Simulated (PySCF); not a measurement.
Highest harmonic wavenumber (cm⁻¹) of eight halogen compounds: PBE-D3(BJ) beside PBE0-D3(BJ), computed with PySCF for isolated molecules in the bases named; differences from unrounded values. The eight are the first of their class met in an unordered collection, after screening for sound electronic states; none was chosen by its value. Each level has its own optimised geometry.

```csv
molecule,basis,PBE0-D3(BJ),PBE-D3(BJ),difference
"(1Z)-1,2-difluorobuta-1,3-diene (C₄H₄F₂), SMILES C=C/C(F)=C/F",def2-SVP,3290,3198,-92
"1-bromobuta-1,2-diene (C₄H₅Br), SMILES CC=C=CBr",def2-SVP,3224,3129,-94
"C5H3Br, SMILES C#CC(Br)=C=C",def2-SVP,3489,3407,-82
"2-chloro-3,3-difluoroprop-1-ene (C3H3ClF2), SMILES C(C(Cl)=C)(F)F",def2-SVP,3307,3214,-93
"2-bromo-1,1-difluoroethane (C2H3BrF2), SMILES FC(F)CBr",def2-SVP,3211,3116,-95
"1-chloro-2-fluorocyclobutene (C₄H₄ClF), SMILES FC1=C(Cl)CC1",def2-SVP,3151,3054,-97
"1-ethenyl-1-fluorocyclopropane (C5H7F), SMILES C=CC1(F)CC1",def2-SVP,3284,3192,-92
"(Z)-1,3,3-trifluoroprop-1-ene (C3H3F3), SMILES F/C=C\C(F)F",def2-SVP,3246,3150,-95
```

PBE-D3(BJ) lies below PBE0-D3(BJ) in 8 and above it in 0 of the eight; the mean signed difference is -92 and the largest -97 cm⁻¹.
